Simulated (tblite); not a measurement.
C6H14N, doublet, at a GFN2-xTB geometry; tblite 0.6.0 with GFN1-xTB.

The tblite input:
```
$ tblite run mol.xyz --method gfn1 --charge 0 --spin 1 --etemp 2000 --json tblite.json --no-restart

# file mol.xyz
21

C      1.96947694     1.05432137     0.54530819
C      1.17697273    -0.25046949     0.30043044
C      2.04005268    -1.22158583    -0.51083150
N      0.01886274     0.06917436    -0.43041725
C     -1.20162817     0.16005189     0.26216668
C     -2.00560650     1.34790849    -0.27517439
C     -1.99417056    -1.14487901     0.01816032
H      2.19752535     1.52100643    -0.40856446
H      1.37713699     1.74408608     1.14180353
H      2.89349561     0.82819403     1.07115371
H      0.94677333    -0.69003066     1.29210351
H      1.51147537    -2.16124626    -0.64982481
H      2.97724953    -1.41420536     0.00556632
H      2.24630767    -0.79444006    -1.48770249
H     -1.06288572     0.26421772     1.35739326
H     -2.98598019     1.38218787     0.19365319
H     -2.12192655     1.25057648    -1.35047327
H     -1.48003014     2.27656372    -0.06770443
H     -1.44546084    -1.99464657     0.41723600
H     -2.13362200    -1.28665697    -1.04960668
H     -2.96268030    -1.08191145     0.50752885
```

Output, abridged:

```
xTB calculator
 | screened Coulomb repulsion
 | Coulomb electrostatics
 |  * isotropic Klopman-Ohno-Mataga-Nishimoto electrostatics
 |  * onsite third-order electrostatics
 | DFT-D3(BJ) dispersion correction

halogen bonding energy    0.0000000000000E+00 Eh
repulsion energy          3.0843323418719E-01 Eh
dispersion energy        -8.2027845074005E-03 Eh
number of electrons       4.3000000000000E+01 e
integral cutoff           1.9731147476801E+01 bohr

------------------------------------------------------------
  cycle        total energy    energy error   density error
------------------------------------------------------------
      1     -23.30294311488  -2.3603174E+01   5.5826545E-01
      2     -23.37826313660  -7.5320022E-02   3.2988148E-01
      3     -23.37838003212  -1.1689552E-04   6.6402344E-02
      4     -23.37869013441  -3.1010229E-04   2.1214952E-03
      5     -23.37869674411  -6.6097022E-06   4.7247393E-04
      6     -23.37869706056  -3.1644685E-07   4.9448633E-05
      7     -23.37869706470  -4.1428656E-09   6.1059127E-06
------------------------------------------------------------

electronic energy        -2.3678927514383E+01 Eh
total energy             -2.3378697064703E+01 Eh

Post processing:
 | Mayer-Wiberg bond orders

[Info] JSON dump of results written to 'tblite.json'
```
